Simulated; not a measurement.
Values are calculated unless marked as measured or tabulated.
Species: Es+. Configuration: [Rn] 5f10.5 7s1 7p0.5 (fractional occupations, a model configuration). Level of theory: Dirac Kohn-Sham, PBE, spin-unpolarised, spherical densities, finite nucleus; open shells fill j = l - 1/2 first; Fermi nuclear charge, rms radius 5.85 fm (estimated from 0.836 A^(1/3) + 0.57 fm) (a radial shooting solver on a logarithmic mesh with Libxc functionals).

Normalised radial functions P(r) = r R(r) (large component), r in bohr:

```
   r/bohr * 6s1/2, o 7p1/2 (the largest magnitude, 0.932, reaches the edge; | marks zero, & curves that meet)
0.0006014                             o *
0.0009797                             o *
 0.001609                             o  *
 0.002621                             o   *
 0.004304                             |o  *
 0.007011                             |o  *
  0.01151                             |&
  0.01891                          *  | o
   0.0308                       *     |o
  0.05058                           * o
  0.08239                           o |       *
   0.1353                             o  *
   0.2204                 *           |  o
   0.3619                           o |       *
   0.5944                          o  |         *
   0.9682  *                          |     o
     1.59      *                      | o
     2.59                 o       *   |
    4.253              o              *
    6.929                       o     *
    11.38                            o*
```

6s1/2: eigenvalue -67.356 eV, 5 radial nodes at r = 0.0134, 0.0562, 0.145, 0.317, 0.677 bohr, <r> = 1.28 bohr, 90 % of the charge inside 1.81 bohr. 7p1/2: eigenvalue -6.761 eV, 5 radial nodes at r = 0.0459, 0.137, 0.315, 0.688, 1.72 bohr, <r> = 4.24 bohr, 90 % of the charge inside 6.19 bohr.

Run time: the calculation behind this took 0.28 s (wall time) on one thread (processor not recorded).
